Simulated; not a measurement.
Consider the substitution at a C–Si bond: `C[Si](F)(F)CO` + `O=CO` → `O=COCO` + `C[SiH](F)F`.

Gas-phase electronic energies from the program, PBE0-D4/def2-TZVP geometries. CCSD(T)/CBS is the MP2 limit (def2-TZVPP, def2-QZVPP) plus CCSD(T) − MP2 in def2-TZVPP, frozen cores. This one scheme is used for every species. Functionals use def2-TZVPP. Each species was taken in one conformer, which may not be the lowest.

`C[Si](F)(F)CO`:

```xyz
12

C    -0.718    1.218   -1.023
Si    0.652    0.357   -0.146
F     1.475   -0.520   -1.201
F     1.674    1.424    0.454
C     0.126   -0.832    1.196
O    -0.606   -1.915    0.623
H    -0.340    1.779   -1.881
H    -1.229    1.914   -0.354
H    -1.449    0.489   -1.380
H    -0.549   -0.342    1.903
H     0.985   -1.183    1.784
H    -0.022   -2.389    0.025
```

`O=CO`:

Cartesian coordinates in Å:
```
O -0.417 0.336 1.224
C -0.028 -0.299 0.290
O 0.231 0.196 -0.923
H 0.170 -1.380 0.300
H 0.045 1.147 -0.891
```

`O=COCO`:

```xyz
9

O     1.339   -0.331    1.024
C     1.353   -0.296   -0.177
O     0.292   -0.131   -0.954
C    -0.960   -0.026   -0.240
O    -1.037    1.110    0.524
H     2.260   -0.396   -0.790
H    -1.713    0.033   -1.022
H    -1.072   -0.942    0.349
H    -0.462    0.980    1.287
```

`C[SiH](F)F`:

Cartesian coordinates in Å:
```
C 0.338 -0.427 -0.825
Si -0.261 0.406 0.702
F -0.007 -0.530 1.963
F -1.832 0.638 0.610
H -0.169 -1.384 -0.968
H 1.413 -0.614 -0.763
H 0.150 0.197 -1.702
H 0.368 1.713 0.983
```

```
        species  ωB97M-V energy (Eh)
`C[Si](F)(F)CO`           -644.41258
         `O=CO`           -189.79016
       `O=COCO`           -304.32670
   `C[SiH](F)F`           -529.86537
```

**Question.** Work out ΔE.

**Answer.** ΔE = (-304.32670) + (-529.86537) − (-644.41258) − (-189.79016) = 0.01067 Eh = +0.29 eV. CCSD(T)/CBS gives +0.27 eV.

Largest T1 diagnostic among the species: 0.016.

Leaving LDA and LC-ωPBE aside and taking each functional with its dispersion term where it has one, the values, not all of them listed here, spread over 0.09 eV, from B2PLYP to revPBE-D4. LDA lies −0.08 eV from PBE without D4. At CCSD(T), def2-SVP lies −0.17 eV from the extrapolated value and def2-TZVPP −0.04 eV. The D4 term adds +0.04 eV with B3LYP and +0.02 eV with PBE0; it sums over pairs of atoms, weighted by their polarisabilities, and B3LYP, whose exchange is more repulsive, gets the larger term.

B3LYP here is the variant with VWN-RPA as its local correlation; programs differ in this.

Wall-clock times of runs on species here (5 to 12 atoms): LC-wPBE/def2-TZVPP single point (3 runs), 1.6 to 4.2 s each on 2 to 4 threads; PBE-D4/def2-TZVPP single point (4 runs), 1.4 to 5 s each on 2 to 4 threads; PBE0-D4/def2-TZVPP single point (4 runs), 1.6 to 6.5 s each on 2 to 4 threads; PBE0-D4/def2-TZVP relaxation (4 runs), 11 to 66 s each on 2 to 4 threads; CCSD(T)/def2-TZVPP single point (4 runs), 11 s to 11 min each on 2 to 4 threads, plus one NVIDIA H100 GPU for one of the runs; CCSD(T)/def2-QZVPP single point, 8 min on 2 threads. They ran on various AMD EPYC, Arm Neoverse and Intel Xeon processors (where recorded). Some hosts and some GPUs were shared, and the program was a development build.
